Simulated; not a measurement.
Problem. Species: the radon ion Rn2+. Configuration: [Xe] 4f14 5d9.5 6s2 6p4.5 (fractional occupations, a model configuration). Method: scalar-relativistic Kohn-Sham, PBEsol, spin-polarised, spherical densities, finite nucleus; open shells are filled with parallel spins first (spin-orbit coupling, left out, can overturn this in heavy ions); Fermi nuclear charge, rms radius 5.6915 fm; computed with a radial shooting solver on a logarithmic mesh with Libxc functionals. Some entries of the table are withheld. Estimate them.

orbital,occ.,eigenvalue (Ry),r(max) (bohr)
1s up,1,-7242.774,0.009131
1s down,1,-7242.771,0.009131
2s up,1,-1320.506,0.05344
2s down,1,-1320.500,0.05344
2p up,3,-1120.669,0.04491
2p down,3,-1120.662,0.04491
3s up,1,-325.1759,0.1508
3s down,1,-325.1715,0.1508
3p up,3,-268.6397,0.1519
3p down,3,-268.6349,0.1519
3d up,5,-214.3095,0.1239
3d down,5,-214.3034,0.1239
4s up,1,-78.81384,0.3375
4s down,1,-78.80568,0.3375
4p up,3,-60.29145,0.3577
4p down,3,-60.28330,0.3577
4d up,5,-39.90176,0.3622
4d down,5,-39.89243,0.3622
4f up,7,-17.67247,0.3205
4f down,7,-17.66185,0.3205
5s up,1,-16.52604,0.7193
5s down,1,-16.49137,0.7191
5p up,3,-11.09470,0.7997
5p down,3,-11.05629,0.7995
5d up,5,-5.06646,(1)
5d down,4.5,-5.02026,(2)
6s up,1,-3.10699,1.618
6s down,1,-3.02579,1.612
6p up,3,-1.93252,1.957
6p down,1.5,-1.84762,1.955

Solution. 
(1) 5d up r(max) (bohr): 0.9317
(2) 5d down r(max) (bohr): 0.9313

Cost: the run behind this took 0.32 s on one thread (processor not recorded).
